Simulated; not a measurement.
Ionisation ladder of lead, from Pb I to Pb XXII. Each ion is in the ground configuration listed by NIST, and IE = E(next ion) - E(this ion). All-electron calculation, scalar-relativistic Kohn-Sham, SCAN, spin-polarised, spherical densities, finite nucleus; open shells are filled with parallel spins first (spin-orbit coupling, left out, can overturn this in heavy ions); meta-GGA in the generalised Kohn-Sham scheme; Fermi nuclear charge, rms radius 5.5012 fm. Program: a radial shooting solver on a logarithmic mesh with Libxc functionals.

species            configuration  IE, Delta-SCF (eV)  <r> HOMO (bohr)  IE, NIST (eV)       kind  error (eV)
Pb I                    [Hg] 6p2               7.137             3.27          7.417       exp.      -0.280
Pb II                   [Hg] 6p1              13.771             2.97         15.032       exp.      -1.262
Pb III                      [Hg]              32.128             2.17         31.937       exp.      +0.191
Pb IV         [Xe] 4f14 5d10 6s1              42.862             2.10         42.333       exp.      +0.530
Pb V              [Xe] 4f14 5d10              69.944             1.25           68.8  semi-emp.      +1.144
Pb VI              [Xe] 4f14 5d9              86.135             1.22             83     theory      +3.235
Pb VII             [Xe] 4f14 5d8              102.95             1.19            100     theory        +2.9
Pb VIII            [Xe] 4f14 5d7              120.32             1.16            120     theory        +0.3
Pb IX              [Xe] 4f14 5d6              138.01             1.14            138     theory        0.0
Pb X               [Xe] 4f14 5d5              163.72             1.11            158     theory        +5.7
Pb XI              [Xe] 4f14 5d4              183.24             1.09            182     theory        +1.2
Pb XII             [Xe] 4f14 5d3              203.16             1.07            203     theory        +0.2
Pb XIII            [Xe] 4f14 5d2              223.46             1.05            224     theory        -0.5
Pb XIV             [Xe] 4f14 5d1              244.00             1.04            245  semi-emp.        -1.1
Pb XV                  [Xe] 4f14              346.24            0.895            338  semi-emp.        +8.1
Pb XVI    [Kr] 4d10 4f14 5s2 5p5              370.28            0.885            374     theory        -3.7
Pb XVII   [Kr] 4d10 4f14 5s2 5p4              394.26            0.874            401     theory        -6.7
Pb XVIII  [Kr] 4d10 4f14 5s2 5p3              425.72            0.867            427     theory        -1.3
Pb XIX    [Kr] 4d10 4f14 5s2 5p2              450.73            0.858            478     theory       -27.3
Pb XX     [Kr] 4d10 4f14 5s2 5p1              475.82            0.848            507     theory       -31.2
Pb XXI        [Kr] 4d10 4f14 5s2              608.02            0.776            570     theory       +38.0
Pb XXII       [Kr] 4d10 4f13 5s2              605.75            0.766            610     theory        -4.3

Reference values: NIST Atomic Spectra Database (exp. = measured, semi-emp. = semi-empirical, theory = theoretical value adopted there). Errors are taken from the NIST values before rounding. The ionisation energy per charge of the ion left behind rises most, in proportion, at Pb III ([Hg]), from 6.885 to 10.709 eV. Against the entries that are not theoretical the mean signed error is -1.0 % and the largest -8.4 %. Open shells are spherical and high-spin; term and fine-structure splittings are not resolved. Spin-orbit splitting is averaged out at the scalar-relativistic level. Where the value falls from one ion to the next, the NIST configurations are not the lowest of this model.

Time and hardware: 23 timed runs behind this needed 0.19 to 0.54 s of wall time each (median 0.23 s), on one thread (processor not recorded).
